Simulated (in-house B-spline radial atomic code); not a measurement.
Rn IX (Rn8+): [Xe] 4f14 5d10

Computed with a B-spline radial code for spherical atoms: Dirac-Kohn-Sham PBE, spherical fractional occupations, Fermi nucleus of rms radius 5.6915 fm.

Screening seen three ways: the hydrogenic charge with the same mean radius, Z_r = [3n² - l(l+1)]/(2<r>), the one with the same energy, Z_e = n√(-2ε), and Slater's rules. Values are occupation-weighted means over j. An effective charge above Z reflects the relativistic contraction of the inner shells.

| shell | electrons | ε (eV) | <r> (bohr) | Z_r | Z_e | Slater |
| --- | --- | --- | --- | --- | --- | --- |
| 1s | 2 | -98462 | 0.01505 | 99.69 | 85.07 | 85.70 |
| 2s | 2 | -17999 | 0.06253 | 95.95 | 72.74 | 81.85 |
| 2p | 6 | -15498 | 0.05731 | 87.25 | 67.50 | 81.85 |
| 3s | 2 | -4492.5 | 0.1626 | 83.04 | 54.51 | 74.75 |
| 3p | 6 | -3772.5 | 0.1646 | 75.93 | 49.95 | 74.75 |
| 3d | 10 | -2987.8 | 0.1506 | 69.74 | 44.46 | 64.85 |
| 4s | 2 | -1150 | 0.3565 | 67.33 | 36.77 | 58.25 |
| 4p | 6 | -910.71 | 0.3796 | 60.58 | 32.73 | 58.25 |
| 4d | 10 | -621.71 | 0.3987 | 52.67 | 27.04 | 46.85 |
| 4f | 14 | -319.7 | 0.4071 | 44.22 | 19.39 | 35.45 |
| 5s | 2 | -303.28 | 0.7673 | 48.87 | 23.61 | 28.35 |
| 5p | 6 | -232.02 | 0.8605 | 42.42 | 20.65 | 28.35 |
| 5d | 10 | -146.48 | 1.038 | 33.22 | 16.41 | 14.85 |

The least bound orbital is 5d5/2 at -144.6 eV, and it is also the most diffuse (<r> = 1.05 bohr).

Spin-orbit splittings of the orbital energies (j = l + 1/2 above j = l - 1/2 when positive): 2p 2751 eV, 3p 622.1 eV, 3d 130.3 eV, 4p 156.4 eV, 4d 29.17 eV, 4f 7.058 eV, 5p 33.13 eV, 5d 4.736 eV.

For the 1s electron the small component carries 10.9 % of the norm, the zero-frequency Breit interaction raises the level by 404.3 eV, self-energy by 268 eV, and vacuum polarisation lowers it by 60.79 eV.

The density falls to 0.001 bohr⁻³ at 2.475 bohr; Σ<r²> = 24.935 bohr² gives, by the non-relativistic formula and without the paramagnetism of open shells, a Langevin diamagnetic susceptibility of -19.75×10⁻⁶ cm³/mol.

The calculation behind this took 1.8 s on one thread (processor not recorded).
